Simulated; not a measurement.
`O[SiH2][AlH][SiH3]` + `C=N` → `C=[N][AlH][SiH3]` + silanol  (cleavage of the Al–Si bond)

Calculated with an electronic-structure code (gas phase, PBE0-D4/def2-TZVP geometries, no zero-point term in ΔE). CBS: MP2 limit from def2 TZ/QZ plus the TZ coupled-cluster correction, frozen cores. This one scheme is used for every species. Functionals use def2-TZVPP. Each species was taken in one conformer, which may not be the lowest.

CCSD(T)/CBS gives -0.95 eV.

Another level gave -0.96 eV. Which?
A. ωB97M-V/def2-TZVPP
B. B2PLYP/def2-TZVPP
C. PBE/def2-TZVPP
D. CCSD/def2-TZVPP

D. CCSD/def2-TZVPP -0.96, B2PLYP -1.05, PBE -0.83, ωB97M-V -1.01 eV.

Largest T1 diagnostic among the species: 0.015.

CCSD(T)/CBS has its own doubt, a few kJ/mol and more with outer-core shells, so smaller differences from it don't rank the levels.

Wall-clock times of runs on species here: PBE0-D4/def2-TZVP relaxation (4 runs), 6 s to 3.9 min each. They ran on 2 to 4 threads of Arm Neoverse V1 or Intel Xeon 6975P-C (where recorded). Some shared hosts; development build.
